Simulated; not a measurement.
Reactions of C$_{3}$H$_{7}$NS, SMILES `CNC(C)=S`.

Gas-phase electronic energies from the program, PBE0-D4/def2-TZVP geometries. CBS: MP2 limit from def2 TZ/QZ plus the TZ coupled-cluster correction, frozen cores. This one scheme is used for every species. DFT in def2-TZVPP. For Ge outer-core shells are correlated without core-valence functions, which leaves a few kJ/mol of doubt a bond. Scalar relativity is left out up to krypton. One conformer a species, not always the lowest.

```csv
reaction,ωB97M-V (kJ/mol),CCSD(T)/CBS(def2) (kJ/mol)
`CNC(C)=S` + `N=CCO` → `COCC=N` + `CC(N)=S`,33,35
`CNC(C)=S` + `[OH][GeH3]` → `CC(=S)[O][GeH3]` + CH₃NH₂,56,55
`CNC(C)=S` + `N[Si](N)(F)F` → `CN[Si](N)(F)F` + `CC(N)=S`,13,15
`CNC(C)=S` + H₂ → `CC=S` + CH₃NH₂,21,14
```

Largest T1 diagnostic: 0.016, for `CC(N)=S`.

Wall-clock times of runs on species here: CCSD(T)/def2-TZVPP single point (11 runs), 0.1 s to 7.3 min each. They ran on 2 to 4 threads of various AMD EPYC, Arm Neoverse and Intel Xeon processors (where recorded). Some shared hosts; development build.
